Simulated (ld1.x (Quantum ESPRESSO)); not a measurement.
**LDA (PZ) RRKJ dataset for Mn (Z = 25), scalar-relativistic all-electron reference.**

The input file (ld1.x (Quantum ESPRESSO) 7.5):

```
&input
   title='Mn', zed=25., rel=1, dft='PZ', iswitch=3,
   config='[Ar] 3d5 4s1 4p1',
   nld=3, rlderiv=1.35, eminld=-8.0, emaxld=5.0, deld=0.04
 /
 &inputp
   pseudotype=2, tm=.false., lloc=1,
   nlcc=.true., new_core_ps=.true.,
   file_pseudopw='Mn.UPF', file_wfcaegen='ae.wfc', file_wfcncgen='nc.wfc', file_beta='beta', file_chi='chi'
 /
3
3S  1  0   2.00   0.00  1.10  1.10  0.0
3D  3  2   5.00   0.00  1.20  1.20  0.0
3P  2  1   6.00   0.00  1.25  1.25  0.0
 &test
   configts(1)='3s2 3p6 3d5 4s1 4p1'
 /
```

Command:

```bash
ld1.x < Mn.in > Mn.out
```

Output (shortened: banner, matrices, multipoles, cross overlaps and the repeated all-electron block are left out):

```
Program LD1 v.7.5
     --------------------------- All-electron run ----------------------------

     Mn
     scalar relativistic calculation

     atomic number is 25.00
     dft =PZ   lsd =0 sic =0 latt =0  beta=0.20 tr2=1.0E-14
     Exchange-correlation= PZ
                           (   1   1   0   0   0   0   0)
     mesh =1187 r(mesh) = 100.09544 a.u. xmin = -7.00 dx = 0.01250
     1 Ry =  13.60569312 eV, c = 137.03599908

     n l     nl                  e(Ry)          e(Ha)          e(eV)
     1 0     1S 1( 2.00)      -471.5858      -235.7929     -6416.2514
     2 0     2S 1( 2.00)       -54.6650       -27.3325      -743.7554
     2 1     2P 1( 6.00)       -46.4014       -23.2007      -631.3237
     3 0     3S 1( 2.00)        -6.3958        -3.1979       -87.0199
     3 1     3P 1( 6.00)        -4.1236        -2.0618       -56.1038
     3 2     3D 1( 5.00)        -0.6292        -0.3146        -8.5602
     4 0     4S 1( 1.00)        -0.4621        -0.2310        -6.2872
     4 1     4P 1( 1.00)        -0.1649        -0.0824        -2.2432

     final scf error:  5.5E-16 reached in  28 iterations

     Etot =   -2311.987453 Ry,   -1155.993726 Ha,  -31456.191783 eV

     Ekin =    2336.375599 Ry,    1168.187799 Ha,   31788.009414 eV
     Encl =   -5520.948539 Ry,   -2760.474269 Ha,  -75116.331569 eV
     Eh   =     971.922694 Ry,     485.961347 Ha,   13223.681914 eV
     Exc  =     -99.337206 Ry,     -49.668603 Ha,   -1351.551542 eV

     normalization and overlap integrals

     s(1S/1S) =  1.000000  <r> =   0.0610  <r2> =    0.0050  r(max) =   0.0400
     s(2S/2S) =  1.000000  <r> =   0.2801  <r2> =    0.0927  r(max) =   0.2331
     s(2P/2P) =  1.000000  <r> =   0.2474  <r2> =    0.0753  r(max) =   0.1885
     s(3S/3S) =  1.000000  <r> =   0.8534  <r2> =    0.8415  r(max) =   0.7361
     s(3P/3P) =  1.000000  <r> =   0.9053  <r2> =    0.9681  r(max) =   0.7547
     s(3D/3D) =  1.000000  <r> =   1.2053  <r2> =    1.9470  r(max) =   0.7547
     s(4S/4S) =  1.000000  <r> =   2.9887  <r2> =   10.3541  r(max) =   2.4440
     s(4P/4P) =  1.000000  <r> =   4.1819  <r2> =   20.7373  r(max) =   3.2580

     ------------------------ End of All-electron run ------------------------

     --------------------- Generating NC pseudopotential ---------------------

      Generating local pot.: lloc=1, matching radius rcloc =   1.2500

      Computing core charge for nlcc:

       r > 0.42 : true rho core
      Core charge pseudized with two Bessel functions
      Integrated core pseudo-charge :   8.87

      Wfc   3S  rcut= 1.112  Estimated cut-off energy=      105.22 Ry
      This function has    0 nodes for 0 < r <    1.112

      Wfc   3D  rcut= 1.199  Estimated cut-off energy=      161.86 Ry
      This function has    0 nodes for 0 < r <    1.199

     ------------------- End of pseudopotential generation -------------------

     Computing logarithmic derivative in   1.34972
     Computing logarithmic derivative in   1.34972
     Computing the partial wave expansion
     R is outside the sphere for l=    0 j= 0.00
       no projector for channel:   1
     R is outside the sphere for l=    2 j= 0.00

     ---------------------- Testing the pseudopotential ----------------------

     Mn
     scalar relativistic calculation

     atomic number is 25.00   valence charge is 15.00
     dft =PZ   lsd =0 sic =0 latt =0  beta=0.20 tr2=1.0E-14
     mesh =1187 r(mesh) = 100.09544 xmin = -7.00 dx = 0.01250

     n l     nl             e AE (Ry)        e PS (Ry)    De AE-PS (Ry)
     1 0     3S   1( 2.00)       -6.39584       -6.39584       -0.00000
     2 1     3P   1( 6.00)       -4.12355       -4.12357        0.00002
     3 2     3D   1( 5.00)       -0.62916       -0.62917        0.00000
     2 0     4S   1( 1.00)       -0.46210       -0.47022        0.00812  !
     3 1     4P   1( 1.00)       -0.16487       -0.16634        0.00147

     eps = 9.8E-16  iter = 19

     Etot =   -2311.987453 Ry,   -1155.993726 Ha,  -31456.191783 eV
     Etotps =  -239.414268 Ry,    -119.707134 Ha,   -3257.397057 eV

     Ekin =     103.127372 Ry,      51.563686 Ha,    1403.119382 eV
     Encl =    -448.685789 Ry,    -224.342894 Ha,   -6104.681151 eV
     Ehrt =     172.227599 Ry,      86.113800 Ha,    2343.275863 eV
     Ecxc =     -56.619385 Ry,     -28.309692 Ha,    -770.345971 eV
     (Ecc =     -31.803295 Ry,     -15.901648 Ha,    -432.705874 eV)
     Epseu=      -9.464066 Ry,      -4.732033 Ha,    -128.765179 eV

     ---------------------- End of pseudopotential test ----------------------
```

ld1.x takes every shell without a wave as core, so the model core holds the 4p, 4s electrons as well and exchange and correlation see them twice. This cancels in the reference configuration, but the file is broken for other ones, and its errors say nothing about a proper core correction.

Generation and configuration tests took about 3.3 s on one core of a shared server CPU.
